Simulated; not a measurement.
Consider the cleavage of the Si–Ge bond: `[SiH3][GeH2][SiH2][GeH2][GeH3]` + `CS[Si]O` → `CS[Si]O[SiH3]` + `[GeH3][SiH2][GeH2][GeH3]`.

Calculated with an electronic-structure code (gas phase, PBE0-D4/def2-TZVP geometries, no zero-point term in ΔE). CCSD(T)/CBS is the MP2 limit (def2-TZVPP, def2-QZVPP) plus CCSD(T) − MP2 in def2-TZVPP, frozen cores. This one scheme is used for every species. Functionals use def2-TZVPP. For Ge outer-core shells are correlated without core-valence functions, which leaves a few kJ/mol of doubt a bond. Scalar relativity is left out up to krypton. One conformer a species, not always the lowest.

`[SiH3][GeH2][SiH2][GeH2][GeH3]`:

```xyz
17

Si    1.608    1.456   -1.555
Ge    1.961   -0.408   -0.119
Si    0.129   -1.919   -0.291
Ge   -1.886   -0.673   -0.066
Ge   -1.756    0.755    1.889
H     2.734    2.423   -1.469
H     1.479    0.989   -2.961
H     0.350    2.146   -1.166
H     2.061    0.086    1.337
H     3.287   -1.111   -0.469
H     0.169   -2.610   -1.609
H     0.200   -2.947    0.783
H    -3.109   -1.601    0.048
H    -2.078    0.211   -1.314
H    -1.520   -0.096    3.148
H    -3.050    1.563    2.073
H    -0.580    1.735    1.740
```

`CS[Si]O`:

Cartesian coordinates in Å:
```
C -0.962 -0.702 -0.992
S 0.656 -0.452 -0.213
Si 0.159 1.138 1.140
O 1.614 1.397 1.874
H -1.290 -1.724 -0.812
H -0.872 -0.531 -2.064
H -1.698 -0.010 -0.578
H 2.393 0.884 1.644
```

`CS[Si]O[SiH3]`:

```xyz
11

C    -1.630    0.763   -1.325
S    -0.566   -0.173   -2.454
Si    1.065   -0.983   -1.332
O     0.735   -0.435    0.194
Si    1.352   -0.496    1.719
H    -1.240    0.713   -0.310
H    -2.632    0.338   -1.359
H    -1.666    1.800   -1.658
H     1.655    0.886    2.164
H     2.592   -1.314    1.744
H     0.336   -1.099    2.617
```

`[GeH3][SiH2][GeH2][GeH3]`:

Cartesian coordinates in Å:
```
Ge -0.684 -2.269 0.367
Si 0.055 -0.391 1.625
Ge 1.185 1.136 0.192
Ge -0.235 1.720 -1.684
H 0.506 -2.931 -0.349
H -1.358 -3.320 1.265
H -1.695 -1.818 -0.700
H 0.951 -0.839 2.727
H -1.124 0.290 2.227
H 2.473 0.482 -0.342
H 1.584 2.413 0.956
H -0.537 0.464 -2.518
H 0.445 2.761 -2.588
H -1.566 2.301 -1.177
```

```tsv
level	ΔE (kcal/mol)
r2SCAN-D4	-15.0
B2PLYP	-17.8
MP2/def2-QZVPP	-16.4
CCSD/CBS(def2)	-16.4
```

**Question.** What does CCSD(T)/CBS give? (Best estimate.)

**Answer.** Computed: -15.5 kcal/mol. The listed levels differ from it by 0.5, -2.3, -0.9, -0.9 kcal/mol.

Largest T1 diagnostic among the species: 0.014.

The D4 term adds +1.1 kcal/mol with B3LYP and +0.7 kcal/mol with PBE0; it sums over pairs of atoms, weighted by their polarisabilities, and B3LYP, whose exchange is more repulsive, gets the larger term. In def2-TZVPP, CCSD(T) changes the Hartree–Fock value by +7.1 kcal/mol (the triples alone add +0.9 kcal/mol) and MP2 changes it by +6.7 kcal/mol.

B3LYP here is the variant with VWN-RPA as its local correlation; programs differ in this.

CCSD(T)/CBS has its own doubt, a few kJ/mol and more with outer-core shells, so smaller differences from it don't rank the levels.

Wall times of runs on species here (8 to 17 atoms): PBE0-D4/def2-TZVPP single point (4 runs), 1.7 to 2.9 s each on 2 to 4 threads, plus one NVIDIA H100 GPU for 2 of the runs; r2SCAN-D4/def2-TZVPP single point (4 runs), 2.1 to 3.8 s each on 2 to 4 threads, plus one NVIDIA H100 GPU for 2 of the runs; MP2/def2-QZVPP single point (3 runs), 5.5 to 20 s each on 3 to 4 threads, plus one NVIDIA H100 GPU for 2 of the runs; CCSD(T)/def2-QZVPP single point, 31 s on one NVIDIA H100 GPU, with 2 threads; PBE0-D4/def2-TZVP relaxation (4 runs), 9.5 to 48 s each on 2 to 4 threads, plus one NVIDIA H100 GPU for 2 of the runs; PBE0-D4/def2-TZVP vibrational analysis (2 runs), 2.1 to 5.2 min each on 3 to 4 threads, plus one NVIDIA H100 GPU for one of the runs. They ran on AMD EPYC 7R13 or Intel Xeon Platinum 8488C (where recorded). Some hosts and some GPUs were shared, and the program was a development build.
